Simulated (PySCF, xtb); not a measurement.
B(F)(Cl)2(OH2) (BCl2FH2O), SMILES FB(Cl)Cl.O (of its parts, which are bonded in the computed structure), neutral, multiplicity 1.

Geometry: PBE0-D3(BJ)/def2-SVP.

Method: C-PCM-ωB97X/def2-SVP (PySCF 2.14.0).

The values are the electrostatic part of the solvation free energy, E(continuum) − E(gas) at the gas-phase geometry, in a cavity of scaled van der Waals radii (PySCF's table); cavitation and dispersion terms are not included. In vacuum the orbital gap is 13.04 eV. The dipole moment in vacuum is 5.10 D.

Computed values in water (ε = 78.36), acetonitrile (ε = 35.69), chlorobenzene (ε = 5.70):
```tsv
solvent	ε	ΔG(elec) (kcal/mol)	dipole (D)	gap (eV)
water	78.36	-13.6	6.09	14.80
acetonitrile	35.69	-13.4	6.07	14.77
chlorobenzene	5.70	-11.1	5.91	14.49
```

For comparison, GFN2-xTB/ALPB(water) (xtb, at the GFN2-xTB geometry, all terms of that model) gives -16.7 kcal/mol.
